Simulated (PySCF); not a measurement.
An unknown is described by computed data only.

Formula: C3H12AlAs.

| Quantity | Value |
| --- | --- |
| Polarisability | 102.0 au [wB97X-D/def2-SVPD] |
| UV, strongest line | among the 10 lowest singlet transitions: S8 at 7.23 eV (172 nm, f = 0.061) [TDDFT wB97X-D/def2-SVPD] |
| 13C NMR | chemical shifts (computed TMS as zero) by class: 13.1 (1 C), 2.2 (1 C), -11.9 (1 C) ppm [GIAO PBE0/pcSseg-1] |
| UV, first state | lowest singlet excitation: 6.22 eV (199 nm, f = 0.029) [TDDFT wB97X-D/def2-SVPD] |
| NMR, other nuclei | isotropic shieldings of nuclei other than C and H, by class: 389 (1 Al), 1794 (1 As) ppm [GIAO PBE0/pcSseg-1] |
| Triplet | lowest triplet excitation (Tamm–Dancoff): 6.01 eV [TDA wB97X-D/def2-SVPD] |
| XPS | C1s 289.0, C1s 289.0, C1s 290.2, Al1s 1565.1 eV [ΔSCF SCAN, pcX-2 on the ionised atom, pcseg-1 elsewhere, spin-free X2C] |
| Valence photoelectron | vertical ionisation energy: 8.84 eV [ΔSCF wB97X-D/def2-SVPD] |
| Dipole | 3.27 D [wB97X-D/def2-SVPD] |
| Rotational structure | rotational constants A, B, C: 2.267, 1.456, 0.966 GHz [PBE0-D3(BJ)/def2-SVP] |

The electronic properties come from PySCF, for the isolated species, density fitting. Levels stand in brackets. One conformer (not necessarily the lowest) at the PBE0-D3(BJ)/def2-SVP geometry, without solvent, vibrations or thermal averaging. Relativistic effects, spin–orbit coupling among them, are left out (core-ionisation runs apart) although an element past zinc is present. NMR classes are plain means over equivalent atoms (diastereotopic ones count apart unless rotation or inversion swaps them), as if these changed places fast.

Question: Propose a structure and show how it fits.

Answer: Numbering: `[CH3:1][CH2:2][Al@@H-:3]([CH3:4])[AsH3+:5]`. 3 carbons fall into 3 classes; from least to most shielded: methyl carbon [C1] (13.1 ppm), chain CH2 carbon [C2] (2.2 ppm), methyl carbon [C4] (-11.9 ppm). The other shieldings belong to: 389 ppm, aluminium bonded to As, 2 C and H [Al3]; 1794 ppm, arsenic bonded to Al and 3 H [As5]. The core levels belong to: C1s 289.0 eV, chain CH2 carbon [C2]; C1s 289.0 eV, methyl carbon [C4]; C1s 290.2 eV, methyl carbon [C1]; Al1s 1565.1 eV, aluminium bonded to As, 2 C and H [Al3]. No core level of As was computed. The first electron is taken from the HOMO, whose largest Löwdin shares are 0.38 on the chain CH2 carbon, 0.19 on the aluminium bonded to As, 2 C and H, 0.10 on a methyl carbon and 0.09 on a methyl carbon. The optimised geometry has point group C1 and is an asymmetric top. Structure: `C[CH2][Al@@H-]([CH3])[AsH3+]`. Computed isomers that give other values at the same levels: `CCC[AsH2+][AlH3-]` (13C chemical shifts (computed TMS as zero) by class: 23.9 (1 C), 22.5 (1 C), 16.0 (1 C) ppm); `CC[CH2][AlH2-][AsH3+]` (13C chemical shifts (computed TMS as zero) by class: 22.7 (1 C), 21.1 (1 C), 10.9 (1 C) ppm); `C[CH](C)[AlH2-][AsH3+]` (13C chemical shifts (computed TMS as zero) by class: 23.1 (2 C), 9.5 (1 C) ppm). The assignments are read from this structure; whether some other isomer fits the data as well wasn't checked. The mirror image fits equally.

The values belong to the conformer `[CH3:1][CH2:2][Al@@H-:3]([CH3:4])[AsH3+:5]`: C1–C2–Al3–C4 -163°.

Timing: 7 timed runs behind this (inputs of 17 atoms) took 24 s to 5.3 min of wall time each (median 60 s), on one thread of Arm Neoverse N1 or Arm Neoverse V2 (where recorded). Of these: PBE0/pcSseg-1 NMR shielding (4 runs), 24 to 60 s each; TDDFT wB97X-D/def2-SVPD, 5.1 min; PBE0-D3(BJ)/def2-SVP geometry optimisation, 5.3 min. This isn't a like-for-like benchmark. Some hosts were shared with other jobs.
